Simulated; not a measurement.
Starting geometry of a relaxation: [ZnH2]+, multiplicity 2.

```xyz
3

Zn     0.0148     0.0222    -0.0199
H      0.2713    -1.4973     0.1066
H     -0.2861     1.4750    -0.0866
```
Charge +1, spin multiplicity 2.

Level of theory: r2SCAN/def2-TZVP, unrestricted.

After 20 energy evaluations the energy has fallen by 4.18 kcal/mol and the intended bonds are there, in a shape that is bent, 146°. The end point (C2v): minimum.

Final distances Zn1–H2 1.633 Å, Zn1–H3 1.633 Å; angles at Zn1 146°.

No other multiplicity that converged ends lower. At the end point <S²> = 0.79. Bonds are judged by distance (1.2 times the sum of covalent radii, 1.32 for bridging hydrogen, 1.5 where pieces are held stiffly; atoms across a flat four-ring of two O, N, S or halogen bridges, and doubly bridged s-block atoms, are not joined).
